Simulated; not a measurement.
Species: F2+. Configuration: [He] 2s2 2p3. Method: scalar-relativistic Kohn-Sham, PBEsol, spin-polarised, spherical densities, finite nucleus; open shells are filled with parallel spins first; Fermi nuclear charge, rms radius 2.8976 fm; computed with a radial shooting solver on a logarithmic mesh with Libxc functionals.

X-ray form factor f0, the Fourier transform of the density (f0(0) = 7):

sin(theta)/lambda (1/angstrom)  f0 (electrons)
0.05                                     6.908
0.1                                      6.644
0.15                                     6.240
0.2                                      5.740
0.25                                     5.192
0.3                                      4.639
0.4                                      3.636
0.5                                      2.863
0.6                                      2.326
0.8                                      1.744
1                                        1.484
1.25                                     1.290
1.5                                      1.123
2                                        0.813

The run behind this needed 0.1 s of wall time on one thread (processor not recorded).
